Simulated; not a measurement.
Telling isomers of CH3BeBrSi apart by their spectra

These gas-phase data were calculated for one isomer of CH3BeBrSi at PBE0-D3(BJ)/def2-SVP (harmonic, unscaled wavenumbers; equilibrium rotational constants with average atomic masses):

| Quantity | Value |
| --- | --- |
| rotational constants | 23.9, 0.9121, 0.8785 GHz |
| all wavenumbers above 1500 cm⁻¹ | 3178, 2276, 2254 |
| dipole moment | 2.52 D (PBE0/def2-TZVPD) |

Candidates:

(1) `C=[SiH][Be][Br]`, a singlet
(2) `[SiH2]=[CH][Be][Br]`, a singlet

Which structure fits?

Candidate (2). 2 modes lie between 2000 and 2380 cm⁻¹, one for each Si–H bond, while (1) has 1.

The same quantities for all candidates:

```
     rotational constants (GHz)  wavenumbers above 1500 cm⁻¹  dipole (D)  E above the lowest, PBE0-D3(BJ)/def2-SVP (kcal/mol)
(1)        20.99, 0.889, 0.8529             3266, 3163, 2232        0.44                                                  6.7
(2)        23.9, 0.9121, 0.8785             3178, 2276, 2254        2.52                                                  0.0
```

Harmonic stretches to hydrogen usually lie a few per cent above observed fundamentals. Each candidate is one conformer. Programs: an electronic-structure code.

Time and hardware: 6 timed runs behind this (inputs of 7 atoms) took 5.7 to 53 s of wall time each (median 15 s), on 2 threads of Arm Neoverse V1. Launch command: `dft run input.yaml --threads 2 --pin off --max-ram 4350MiB --events-out events.jsonl --progress --plain --runs-dir runs`. The hosts were shared with other jobs. The program was a development build.
